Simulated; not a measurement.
Species: SiN2H6, charge 0, singlet. SiN2H6 (SMILES N[SiH2]N).
B3LYP-D3(BJ)/def2-TZVP minimum from the program:
```
Si
N 1 1.7148
H 2 1.0067 1 121.02
H 2 1.0073 3 112.22 1 -156.09
N 1 1.7148 2 108.66 3 149.11
H 5 1.0067 1 121.02 2 149.11
H 5 1.0073 6 112.22 1 -156.09
H 1 1.4870 2 103.40 3 24.13
H 1 1.4870 8 107.95 2 124.61
```

Wanted: atomisation energy (electronic, to ground-state atoms), in kcal/mol. Radicals and triplets start from unrestricted determinants; spin-orbit coupling is neglected. CBS(X,Y): correlation extrapolated as X^-3, Hartree-Fock from the larger set. A bracket is a step between two methods taken in the basis named. The functionals are non-relativistic, so their misses hold any scalar relativity. Double hybrids freeze cores in their MP2 part. 'core' is core correlation in cc-pwCVTZ (1s frozen past Ne), 'X2C' scalar relativity in cc-pVTZ-DK, both at CCSD(T). For partners of very few electrons the exact lower level stands in for a higher one.

CCSD(T)/CBS(cc-pV(T+d)Z,cc-pV(Q+d)Z) + [CCSDT(Q) - CCSD(T)]/cc-pV(D+d)Z + core + X2C gives 718.5 kcal/mol.

Question: What does PBE/def2-TZVPD give here, and how do the other levels compare?

Answer: PBE gives 717.5 kcal/mol, 1.0 kcal/mol below it. Differences of the others: r2SCAN/def2-TZVPD -10.2; B3LYP/def2-TZVPD -3.9; wB97M-V/def2-TZVPD 0.8; B2PLYP/def2-TZVPD -11.8; CCSD(T)/CBS(cc-pV(T+d)Z,cc-pV(Q+d)Z) + core + X2C -0.7 kcal/mol. Nearer than PBE: wB97M-V/def2-TZVPD, CCSD(T)/CBS(cc-pV(T+d)Z,cc-pV(Q+d)Z) + core + X2C.
